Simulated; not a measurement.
The numbers below are computed, except where a source is named.
Bh2+, 105 electrons, occupied as [Rn] 5f14 6d4 7s1 (the NIST ground configuration).

Level of theory: scalar-relativistic Kohn-Sham, LDA (Slater exchange, Perdew-Wang correlation), spin-unpolarised, spherical densities, point nucleus (a radial shooting solver on a logarithmic mesh with Libxc functionals).

Energy parts (hartree):
part                        energy
total                  -41548.1379
kinetic                 53602.4920
electron-nucleus      -109478.0312
Hartree                 14933.5898
exchange-correlation     -606.1885

Orbitals (lengths in bohr, moments of r in powers of bohr; r(max) is where P^2 peaks):
orbital  occ.  eigenvalue (hartree)    r(max)       <r^4>
1s          2             -6272.681  0.005890   8.180e-08
2s          2             -1249.477   0.03731  0.00001029
2p          6             -963.5561   0.03391  0.00001162
3s          2             -330.6770    0.1073   0.0003650
3p          6             -253.9830    0.1148   0.0005126
3d         10             -203.8190   0.09467   0.0004078
4s          2             -92.23478    0.2380    0.006911
4p          6             -67.42141    0.2634     0.01080
4d         10             -48.32199    0.2659     0.01315
4f         14             -29.89477    0.2249     0.01241
5s          2             -23.17948    0.4774      0.1042
5p          6             -15.03283    0.5429      0.1873
5d         10              -8.24250    0.6003      0.3381
5f         14              -2.02619    0.6864       1.191
6s          2              -4.31913    0.9713       2.122
6p          6              -2.30205     1.187       5.680
6d          4              -0.80507     1.618       32.64
7s          1              -0.85501     2.293       76.64

The highest occupied level is 6d at -21.907 eV. The density falls to 0.001 e/bohr^3 at r = 4.03 bohr. Summed over all electrons, <r^2> = 61.29 bohr^2, which gives a Langevin (diamagnetic) susceptibility term of -48.5 x 10^-6 cm^3/mol.

Time and hardware: the calculation behind this took 0.23 s on one thread (processor not recorded).
